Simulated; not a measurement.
Born–Oppenheimer molecular dynamics of BClFH$_{6}$NO$_{2}$ (12 atoms, charge 0, multiplicity 1). It starts from a rough guess of a transition structure, not a stationary point.

These are results of an electronic-structure code, UHF/STO-3G, not measurements.

```yaml
ensemble: NVE (velocity Verlet)
time_step: 0.5 fs
steps_asked: 150
starting_velocities_drawn_for: 100 K
seed: 528586
```

Frames 0.5 fs apart, positions in Å, forces in eV/Å.

Velocities at 50.0 fs (Å/ps):

```
B 1.72 -5.34 6.29
Cl -1.42 0.18 0.76
O -2.38 3.97 1.84
O -0.23 -3.35 -6.95
H -31.09 -56.04 -9.67
N -0.30 -3.92 1.65
H -36.27 23.94 -41.15
F 7.53 6.11 1.61
H -14.46 -4.84 -11.25
H 5.07 0.89 -20.51
H 18.16 12.69 8.16
H -6.45 3.91 8.24
```

```xyz
12
Properties=species:S:1:pos:R:3:forces:R:3 time_fs=50.0 energy_less_start_eV=-0.582 T=547
B -0.591 -0.546 -0.265 0.80 -0.33 -2.10
Cl -0.476 1.227 -1.470 0.17 -0.12 0.56
O -0.345 -1.645 -1.173 -2.29 1.11 1.05
O -1.768 -0.335 0.494 0.38 0.27 -0.30
H 1.083 0.857 0.584 -1.00 -3.40 0.01
N 0.787 -0.423 0.569 -1.11 4.96 0.06
H 0.716 2.479 -0.253 1.70 -3.07 2.36
F 1.285 2.012 0.482 -1.55 2.21 -2.07
H -1.195 -1.853 -1.680 1.28 0.47 0.87
H -1.979 0.642 0.547 0.44 -1.32 -0.16
H 0.630 -0.874 1.482 0.55 0.17 0.11
H 1.546 -0.885 0.088 0.63 -0.94 -0.39
12
Properties=species:S:1:pos:R:3:forces:R:3 time_fs=50.5 energy_less_start_eV=-0.578 T=546
B -0.591 -0.549 -0.262 0.61 -0.33 -2.25
Cl -0.477 1.227 -1.470 0.15 -0.15 0.55
O -0.346 -1.643 -1.172 -2.52 0.93 0.82
O -1.768 -0.337 0.490 0.39 0.30 -0.26
H 1.066 0.824 0.579 -0.76 -3.03 0.12
N 0.787 -0.425 0.570 -1.25 4.99 0.08
H 0.699 2.488 -0.271 2.32 -3.42 3.11
F 1.289 2.015 0.483 -2.27 2.31 -2.81
H -1.200 -1.855 -1.684 1.61 0.59 1.11
H -1.976 0.641 0.536 0.40 -1.31 -0.12
H 0.639 -0.867 1.486 0.48 0.15 0.21
H 1.543 -0.884 0.091 0.85 -1.02 -0.54
12
Properties=species:S:1:pos:R:3:forces:R:3 time_fs=51.0 energy_less_start_eV=-0.648 T=601
B -0.589 -0.552 -0.259 0.36 -0.29 -2.42
Cl -0.477 1.227 -1.470 0.12 -0.24 0.53
O -0.348 -1.641 -1.171 -2.52 0.79 0.73
O -1.768 -0.339 0.487 0.45 0.14 -0.22
H 1.048 0.785 0.574 -0.50 -2.63 0.25
N 0.786 -0.426 0.571 -1.23 4.72 0.01
H 0.689 2.488 -0.281 2.72 -3.50 3.55
F 1.292 2.018 0.483 -2.72 2.28 -3.25
H -1.202 -1.855 -1.686 1.71 0.65 1.20
H -1.972 0.636 0.526 0.32 -1.11 -0.08
H 0.650 -0.861 1.490 0.40 0.16 0.30
H 1.543 -0.886 0.094 0.89 -0.98 -0.59
12
Properties=species:S:1:pos:R:3:forces:R:3 time_fs=51.5 energy_less_start_eV=-0.804 T=720
B -0.588 -0.555 -0.257 0.07 -0.23 -2.60
Cl -0.478 1.227 -1.469 0.07 -0.37 0.53
O -0.350 -1.638 -1.169 -2.29 0.71 0.78
O -1.768 -0.340 0.483 0.57 -0.18 -0.20
H 1.028 0.739 0.571 -0.20 -2.09 0.38
N 0.786 -0.426 0.572 -1.07 4.04 -0.12
H 0.685 2.479 -0.283 2.92 -3.34 3.72
F 1.295 2.022 0.483 -2.93 2.17 -3.42
H -1.200 -1.854 -1.685 1.58 0.65 1.15
H -1.968 0.630 0.515 0.19 -0.74 -0.03
H 0.662 -0.853 1.496 0.32 0.19 0.34
H 1.544 -0.890 0.095 0.75 -0.81 -0.53
12
Properties=species:S:1:pos:R:3:forces:R:3 time_fs=52.0 energy_less_start_eV=-1.018 T=882
B -0.587 -0.557 -0.256 -0.23 -0.15 -2.76
Cl -0.479 1.227 -1.468 0.03 -0.53 0.53
O -0.353 -1.636 -1.168 -1.83 0.68 0.97
O -1.768 -0.342 0.480 0.72 -0.62 -0.18
H 1.008 0.689 0.567 0.17 -1.18 0.50
N 0.785 -0.425 0.573 -0.83 2.78 -0.28
H 0.688 2.463 -0.276 2.88 -2.97 3.58
F 1.298 2.026 0.482 -2.86 1.96 -3.27
H -1.194 -1.851 -1.681 1.22 0.57 0.95
H -1.962 0.621 0.504 0.04 -0.25 0.01
H 0.675 -0.845 1.502 0.24 0.24 0.33
H 1.548 -0.896 0.094 0.46 -0.54 -0.39
12
Properties=species:S:1:pos:R:3:forces:R:3 time_fs=52.5 energy_less_start_eV=-1.217 T=1029
B -0.586 -0.560 -0.255 -0.52 -0.05 -2.89
Cl -0.479 1.227 -1.468 -0.01 -0.69 0.54
O -0.355 -1.633 -1.167 -1.17 0.71 1.28
O -1.768 -0.344 0.476 0.87 -1.12 -0.16
H 0.988 0.635 0.566 0.63 0.36 0.58
N 0.784 -0.423 0.573 -0.64 0.78 -0.41
H 0.698 2.440 -0.260 2.50 -2.36 3.03
F 1.300 2.030 0.481 -2.44 1.56 -2.71
H -1.185 -1.847 -1.675 0.65 0.43 0.62
H -1.957 0.612 0.493 -0.12 0.30 0.05
H 0.688 -0.837 1.509 0.16 0.29 0.26
H 1.552 -0.903 0.093 0.08 -0.21 -0.18
12
Properties=species:S:1:pos:R:3:forces:R:3 time_fs=53.0 energy_less_start_eV=-1.292 T=1081
B -0.585 -0.563 -0.255 -0.77 0.06 -2.96
Cl -0.480 1.227 -1.467 -0.03 -0.82 0.56
O -0.358 -1.631 -1.165 -0.36 0.77 1.67
O -1.768 -0.345 0.472 1.00 -1.58 -0.13
H 0.970 0.583 0.565 1.19 2.68 0.61
N 0.783 -0.422 0.574 -0.56 -2.02 -0.48
H 0.713 2.411 -0.237 1.63 -1.50 1.90
F 1.302 2.035 0.480 -1.53 0.88 -1.57
H -1.175 -1.843 -1.668 -0.07 0.25 0.17
H -1.952 0.603 0.482 -0.26 0.80 0.07
H 0.702 -0.828 1.517 0.07 0.34 0.14
H 1.557 -0.911 0.091 -0.32 0.13 0.03
12
Properties=species:S:1:pos:R:3:forces:R:3 time_fs=53.5 energy_less_start_eV=-1.155 T=976
B -0.584 -0.566 -0.256 -0.95 0.17 -2.96
Cl -0.481 1.227 -1.467 -0.02 -0.91 0.60
O -0.361 -1.628 -1.163 0.51 0.83 2.07
O -1.767 -0.348 0.469 1.08 -1.89 -0.10
H 0.954 0.537 0.566 1.81 5.58 0.58
N 0.781 -0.421 0.575 -0.61 -5.30 -0.47
H 0.733 2.378 -0.210 0.13 -0.37 0.03
F 1.304 2.039 0.479 -0.02 -0.10 0.27
H -1.164 -1.837 -1.660 -0.86 0.03 -0.33
H -1.948 0.597 0.471 -0.37 1.16 0.09
H 0.715 -0.818 1.525 -0.02 0.37 -0.01
H 1.561 -0.918 0.090 -0.67 0.44 0.22
12
Properties=species:S:1:pos:R:3:forces:R:3 time_fs=54.0 energy_less_start_eV=-0.835 T=737
B -0.584 -0.569 -0.257 -1.07 0.30 -2.88
Cl -0.481 1.227 -1.466 0.01 -0.96 0.64
O -0.364 -1.625 -1.161 1.28 0.85 2.40
O -1.766 -0.350 0.465 1.09 -1.98 -0.06
H 0.943 0.504 0.568 2.34 8.20 0.51
N 0.780 -0.421 0.575 -0.71 -8.16 -0.40
H 0.753 2.345 -0.182 -1.96 0.90 -2.50
F 1.306 2.044 0.477 2.05 -1.30 2.77
H -1.156 -1.831 -1.653 -1.57 -0.17 -0.79
H -1.944 0.593 0.461 -0.44 1.30 0.10
H 0.729 -0.808 1.533 -0.11 0.35 -0.15
H 1.564 -0.924 0.089 -0.91 0.67 0.36
12
Properties=species:S:1:pos:R:3:forces:R:3 time_fs=54.5 energy_less_start_eV=-0.535 T=518
B -0.583 -0.572 -0.259 -1.13 0.43 -2.70
Cl -0.482 1.227 -1.465 0.05 -0.96 0.66
O -0.367 -1.622 -1.158 1.80 0.78 2.52
O -1.765 -0.353 0.462 1.01 -1.81 -0.03
H 0.937 0.490 0.572 2.57 9.29 0.43
N 0.779 -0.422 0.576 -0.66 -9.30 -0.31
H 0.768 2.313 -0.161 -4.18 1.97 -5.12
F 1.308 2.049 0.476 4.24 -2.35 5.36
H -1.151 -1.826 -1.648 -2.03 -0.31 -1.10
H -1.941 0.592 0.451 -0.44 1.18 0.12
H 0.743 -0.796 1.540 -0.21 0.28 -0.25
H 1.564 -0.929 0.088 -1.02 0.79 0.42
12
Properties=species:S:1:pos:R:3:forces:R:3 time_fs=55.0 energy_less_start_eV=-0.513 T=505
B -0.583 -0.575 -0.262 -1.14 0.58 -2.43
Cl -0.483 1.227 -1.465 0.08 -0.92 0.66
O -0.369 -1.619 -1.155 1.94 0.57 2.36
O -1.764 -0.356 0.458 0.86 -1.40 0.01
H 0.938 0.499 0.577 2.41 8.17 0.35
N 0.777 -0.425 0.576 -0.40 -8.04 -0.21
H 0.774 2.287 -0.151 -5.53 2.41 -6.68
F 1.310 2.053 0.476 5.54 -2.80 6.87
H -1.152 -1.821 -1.645 -2.11 -0.35 -1.18
H -1.940 0.594 0.441 -0.40 0.82 0.14
H 0.755 -0.784 1.548 -0.29 0.17 -0.29
H 1.562 -0.932 0.089 -0.97 0.79 0.41
12
Properties=species:S:1:pos:R:3:forces:R:3 time_fs=55.5 energy_less_start_eV=-0.825 T=733
B -0.583 -0.577 -0.265 -1.09 0.74 -2.07
Cl -0.483 1.226 -1.464 0.10 -0.85 0.63
O -0.372 -1.616 -1.152 1.68 0.22 1.89
O -1.763 -0.359 0.454 0.66 -0.85 0.03
H 0.945 0.528 0.582 1.97 5.49 0.24
N 0.775 -0.429 0.577 -0.01 -5.03 -0.07
H 0.766 2.266 -0.158 -5.17 2.02 -6.24
F 1.313 2.057 0.476 5.13 -2.47 6.39
H -1.157 -1.817 -1.646 -1.79 -0.29 -1.00
H -1.940 0.598 0.431 -0.33 0.32 0.16
H 0.768 -0.771 1.554 -0.37 0.02 -0.29
H 1.557 -0.933 0.091 -0.77 0.67 0.32
```

Of the whole run (75 fs, mean temperature of the second half 767 K): The conserved energy stayed within 2.6 meV per atom of its start (net change -0.23 meV per atom), so there is no drift, though single steps change it by up to 28 meV in the whole system, a sign of fast motions only just resolved. The system heated up, since it started high on the potential surface and ran downhill. A run of 0.075 ps of so small a system gives no equilibrium averages. The orbitals stay closed-shell, which can raise the energy where a bond breaks towards radicals; this wasn't checked here. Limits of this set-up: minimal basis.

The run took 2.2 min on 1 thread of Arm Neoverse V2, on a shared host, peak memory 0.11 GiB.
